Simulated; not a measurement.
All-electron atom: Th XLVI in [Kr] 4d9.

Calculated with a radial shooting solver on a logarithmic mesh with Libxc functionals: Dirac Kohn-Sham, XLYP, spin-unpolarised, spherical densities, point nucleus; open shells fill j = l - 1/2 first.

Energy parts (eV):
total: -686503.91
kinetic: 840134.46
electron-nucleus: -1670747.03
Hartree: 154386.95
exchange-correlation: -10278.29

Orbitals (lengths in bohr, moments of r in powers of bohr):
\begin{tabular}{lrrr}
orbital & occ. & eigenvalue (eV) & <1/r> \\ \hline
1s1/2 & 2 & -111887.0 & 118.3 \\
2s1/2 & 2 & -22399.95 & 29.76 \\
2p1/2 & 2 & -21654.00 & 29.65 \\
2p3/2 & 4 & -18218.34 & 22.22 \\
3s1/2 & 2 & -7124.038 & 10.93 \\
3p1/2 & 2 & -6791.624 & 10.81 \\
3p3/2 & 4 & -5991.353 & 8.866 \\
3d3/2 & 4 & -5469.808 & 8.745 \\
3d5/2 & 6 & -5305.392 & 8.345 \\
4s1/2 & 2 & -3100.802 & 5.043 \\
4p1/2 & 2 & -2952.998 & 4.952 \\
4p3/2 & 4 & -2705.029 & 4.286 \\
4d3/2 & 4 & -2475.105 & 4.157 \\
4d5/2 & 5 & -2424.971 & 4.019 \\
\end{tabular}

The highest occupied level is 4d5/2 at -2425.0 eV. For comparison, the ionisation energy in NIST's Atomic Spectra Database is 2455 eV (theoretical). In exact Kohn-Sham theory the highest level is minus the ionisation energy, but local and semilocal functionals leave it too shallow, through self-interaction and a potential that decays too fast; potentials with the right tail come closer. The density falls to 0.001 e/bohr^3 at r = 0.93 bohr.

Beside tabulated values, note that spin-unpolarised runs miss the spin-polarisation part of the exchange energy of open shells.

Timing: the run behind this took 0.16 s of wall time on one thread (processor not recorded).
